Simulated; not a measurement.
Rb, configuration [Ar] 3d10 4s2 4p5 5s1 5p1 (not the ground configuration). Method: Dirac Kohn-Sham, PBE, spin-unpolarised, spherical densities, finite nucleus; open shells are shared between the two j in proportion to 2j + 1; Fermi nuclear charge, rms radius 4.2036 fm; computed with a radial shooting solver on a logarithmic mesh with Libxc functionals.

Unscreened Slater integrals over Kohn-Sham orbitals (eV). Large and small components are both included. Empty in this configuration: 4d3/2.

F0(5p3/2,5p3/2): 4.1963
F2(5p3/2,5p3/2): 2.2513
F0(5p3/2,5p1/2): 4.2303
G2(5p3/2,5p1/2): 2.2671
F0(5p3/2,5s1/2): 4.7120
G1(5p3/2,5s1/2): 2.8443
F0(5p3/2,4p3/2): 5.4135
F2(5p3/2,4p3/2): 0.97598
G0(5p3/2,4p3/2): 0.19947
G2(5p3/2,4p3/2): 0.24870
F0(5p3/2,4d3/2): 4.9720
F2(5p3/2,4d3/2): 1.8794
G1(5p3/2,4d3/2): 1.6268
G3(5p3/2,4d3/2): 1.0907
F0(5p1/2,5p1/2): 4.2653
F0(5p1/2,5s1/2): 4.7649
G1(5p1/2,5s1/2): 2.9344
F0(5p1/2,4p3/2): 5.4975
G2(5p1/2,4p3/2): 0.25131
F0(5p1/2,4d3/2): 5.0379
G1(5p1/2,4d3/2): 1.7036
F0(5s1/2,5s1/2): 5.5741
F0(5s1/2,4p3/2): 7.0441
G1(5s1/2,4p3/2): 0.50290
F0(5s1/2,4d3/2): 6.1406
G2(5s1/2,4d3/2): 2.2073
F0(4p3/2,4p3/2): 14.741
F2(4p3/2,4p3/2): 7.7320
F0(4p3/2,4d3/2): 9.4821
F2(4p3/2,4d3/2): 3.8067
G1(4p3/2,4d3/2): 4.2618
G3(4p3/2,4d3/2): 2.5355
F0(4d3/2,4d3/2): 7.3525
F2(4d3/2,4d3/2): 3.4114

Run time: the run behind this needed 0.19 s of wall time on one thread of Arm Neoverse N1. The host was shared, so the time is rough.
